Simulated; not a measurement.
fac-Cr(CNMe)3(CO)3 (C9H9CrN3O3). Charge 0, multiplicity 1. Geometry r2SCAN-D4/def2-SVP; atoms count from 1.

Cartesian coordinates in Å:
```
C 1.152 -1.042 0.322
C 2.829 -2.662 -0.796
C -1.232 1.287 2.154
C -1.518 -0.458 0.137
C -3.557 -1.273 -1.228
C 1.353 0.719 2.338
C 0.341 1.553 -0.004
C 0.896 3.533 -1.570
C -0.444 -1.227 2.471
Cr -0.059 0.142 1.264
N 1.900 -1.769 -0.235
N -2.422 -0.827 -0.531
N 0.590 2.427 -0.761
O -1.961 1.999 2.707
O 2.229 1.076 3.006
O -0.683 -2.078 3.222
H 2.656 -3.686 -0.424
H 3.858 -2.368 -0.532
H 2.744 -2.676 -1.895
H -4.384 -0.551 -1.127
H -3.897 -2.245 -0.834
H -3.334 -1.394 -2.301
H 1.867 3.969 -1.280
H 0.123 4.313 -1.471
H 0.953 3.238 -2.631
```

Single mean-field runs in def2-TZVP are fitted with def2-universal-jkfit. The restricted singlet is unstable towards broken spin symmetry in Hartree–Fock (as tested in another run); at PBE0-D4/def2-TZVP this wasn't settled. Another isomer (singlet) lies 1.13 eV lower at PBE0-D4/def2-TZVP; other spin states weren't run for this one.

Q: Estimate the Mulliken populations from the PBE0/def2-TZVP orbitals of the program.

A: 
```tsv
atom	charge (e)	d electrons
C1	-0.06	–
C2	-0.28	–
C3	0.11	–
C4	-0.06	–
C5	-0.28	–
C6	0.11	–
C7	-0.06	–
C8	-0.28	–
C9	0.11	–
Cr10	-0.18	5.18
N11	-0.02	–
N12	-0.02	–
N13	-0.02	–
O14	-0.16	–
O15	-0.16	–
O16	-0.16	–
H17	0.16	–
H18	0.16	–
H19	0.15	–
H20	0.16	–
H21	0.16	–
H22	0.15	–
H23	0.16	–
H24	0.16	–
H25	0.15	–
```
Mulliken values depend strongly on the basis.

Q: And the Mayer bond orders between heavy atoms (over 0.3)?

A: C1–Cr10 0.85 (1.94 Å); C3–Cr10 1.07 (1.87 Å); C4–Cr10 0.85 (1.94 Å); C6–Cr10 1.07 (1.87 Å); C7–Cr10 0.85 (1.94 Å); C9–Cr10 1.07 (1.87 Å); C1–N11 2.35 (1.18 Å); C2–N11 0.94 (1.40 Å); C3–O14 2.18 (1.16 Å); C4–N12 2.35 (1.18 Å); C5–N12 0.94 (1.40 Å); C6–O15 2.18 (1.16 Å); C7–N13 2.35 (1.18 Å); C8–N13 0.94 (1.40 Å); C9–O16 2.18 (1.16 Å).
